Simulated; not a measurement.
Values are calculated unless marked as measured or tabulated.
No LX, 43 electrons, occupied as [Ar] 3d10 4s1.5 4p6 4d7 4f0.5 (fractional occupations, a model configuration).

Code: a radial shooting solver on a logarithmic mesh with Libxc functionals. Model: scalar-relativistic Kohn-Sham, exchange-only B88, spin-polarised, spherical densities, point nucleus; open shells are filled with parallel spins first (spin-orbit coupling, left out, can overturn this in heavy ions).

Energy parts (eV):
part                   energy
total              -921150.59
kinetic            1163577.99
electron-nucleus  -2246064.10
Hartree             173118.41
exchange            -11782.89

Orbitals (lengths in bohr, moments of r in powers of bohr; <r^-3> diverges for s and p1/2):
[
 {"orbital": "1s up", "occ.": "1", "eigenvalue (eV)": "-153793.6", "<r^-3>": "-"},
 {"orbital": "1s down", "occ.": "1", "eigenvalue (eV)": "-153792.4", "<r^-3>": "-"},
 {"orbital": "2s up", "occ.": "1", "eigenvalue (eV)": "-32614.68", "<r^-3>": "-"},
 {"orbital": "2s down", "occ.": "1", "eigenvalue (eV)": "-32609.01", "<r^-3>": "-"},
 {"orbital": "2p up", "occ.": "3", "eigenvalue (eV)": "-26552.83", "<r^-3>": "74930"},
 {"orbital": "2p down", "occ.": "3", "eigenvalue (eV)": "-26547.68", "<r^-3>": "74950"},
 {"orbital": "3s up", "occ.": "1", "eigenvalue (eV)": "-10848.11", "<r^-3>": "-"},
 {"orbital": "3s down", "occ.": "1", "eigenvalue (eV)": "-10843.51", "<r^-3>": "-"},
 {"orbital": "3p up", "occ.": "3", "eigenvalue (eV)": "-9192.712", "<r^-3>": "19430"},
 {"orbital": "3p down", "occ.": "3", "eigenvalue (eV)": "-9187.706", "<r^-3>": "19440"},
 {"orbital": "3d up", "occ.": "5", "eigenvalue (eV)": "-8028.896", "<r^-3>": "1938"},
 {"orbital": "3d down", "occ.": "5", "eigenvalue (eV)": "-8022.735", "<r^-3>": "1938"},
 {"orbital": "4s up", "occ.": "1", "eigenvalue (eV)": "-4943.700", "<r^-3>": "-"},
 {"orbital": "4s down", "occ.": "0.5", "eigenvalue (eV)": "-4927.866", "<r^-3>": "-"},
 {"orbital": "4p up", "occ.": "3", "eigenvalue (eV)": "-4349.889", "<r^-3>": "6552"},
 {"orbital": "4p down", "occ.": "3", "eigenvalue (eV)": "-4334.658", "<r^-3>": "6536"},
 {"orbital": "4d up", "occ.": "5", "eigenvalue (eV)": "-3888.917", "<r^-3>": "646.4"},
 {"orbital": "4d down", "occ.": "2", "eigenvalue (eV)": "-3873.676", "<r^-3>": "645.4"},
 {"orbital": "4f up", "occ.": "0.5", "eigenvalue (eV)": "-3502.164", "<r^-3>": "162.7"},
 {"orbital": "4f down", "occ.": "0", "eigenvalue (eV)": "-3488.734", "<r^-3>": "163.3"}
]

The highest occupied level is 4f up at -3502.2 eV. The density falls to 0.001 e/bohr^3 at r = 0.77 bohr. Summed over all electrons, <r^2> = 1.569 bohr^2, which gives a Langevin (diamagnetic) susceptibility term of -1.24 x 10^-6 cm^3/mol.

Time and hardware: the run behind this took 0.21 s of wall time on one thread (processor not recorded).
